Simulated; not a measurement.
Polarisabilities and homonuclear dispersion coefficients (atomic units). All-electron calculation, scalar-relativistic Kohn-Sham, LDA (Slater exchange, Perdew-Wang correlation), spin-polarised, spherical densities, finite nucleus; open shells are filled with parallel spins first (spin-orbit coupling, left out, can overturn this in heavy ions); Fermi nuclear charge, rms radius of each element as measured or else 0.836 A^(1/3) + 0.57 fm. Program: a radial shooting solver on a logarithmic mesh with Libxc functionals. Response by self-consistent Sternheimer equations with the Hartree and adiabatic LDA kernel, the relativistic mass of each level held fixed and spin-orbit coupling left out. For heavy and open-shell atoms this level of theory can miss by tens of per cent. "Uncoupled" leaves out the induced potential. Quadrupole and octupole values are given only where no p, d or f shell is open.

| species | configuration | alpha1 (bohr^3) | alpha1, uncoupled | C6 | recommended alpha1 |
|---|---|---|---|---|---|
| As2+ | [Ar] 3d10 4s2 4p1 | 9.827 | 16.03 | 42.89 | - |
| Tb3+ | [Xe] 4f8 | 5.607 | 10.73 | 30.63 | - |
| Md+ | [Rn] 5f13 7s1 | 43.35 | 69.91 | 363.4 | - |
| Sm | [Xe] 4f6 6s2 | 174.4 | 334.6 | 2768 | 192 +/- 20 |
| Ce3+ | [Xe] 4f1 | 7.601 | 13.40 | 46.74 | - |

Recommended values: Schwerdtfeger and Nagle, table of static dipole polarisabilities (2023 update), measured or computed.

Cost: 5 timed runs behind this took 2.6 to 7 s of wall time each (median 3.1 s), on one thread (processor not recorded).
